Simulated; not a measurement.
Species: C₂H₆Zn, charge 0, multiplicity 1. 
Geometry from a B3LYP-D3(BJ)/def2-TZVP optimisation:
SMILES: [CH3][Zn][CH3]
```xyz
9

Zn     0.0000     0.0000     0.0000
C      1.5066     0.2348    -1.2260
H      2.2084    -0.5982    -1.1459
H      2.0502     1.1558    -1.0045
H      1.1628     0.2873    -2.2613
C     -1.5066    -0.2348     1.2260
H     -2.0630    -1.1447     0.9908
H     -2.1974     0.6087     1.1615
H     -1.1610    -0.3089     2.2594
```
Charge 0, spin multiplicity 1.

Basis-set convergence of Hartree-Fock and MP2 correlation energies (hartree) with the program. Valence correlation only, unless marked. No spin-orbit coupling. Frozen are the shells of the preceding noble gas and the d and f shells that filled before the atom's block. No relativistic terms.

```csv
basis,functions,E(HF),"E(corr, MP2)"
def2-SVPD,122,-1856.71867,-0.63690
def2-TZVPPD,243,(withheld),(withheld)
```

Fill in the missing entries.


- def2-TZVPPD, E(HF): -1857.04237
- def2-TZVPPD, E(corr, MP2): -0.88863
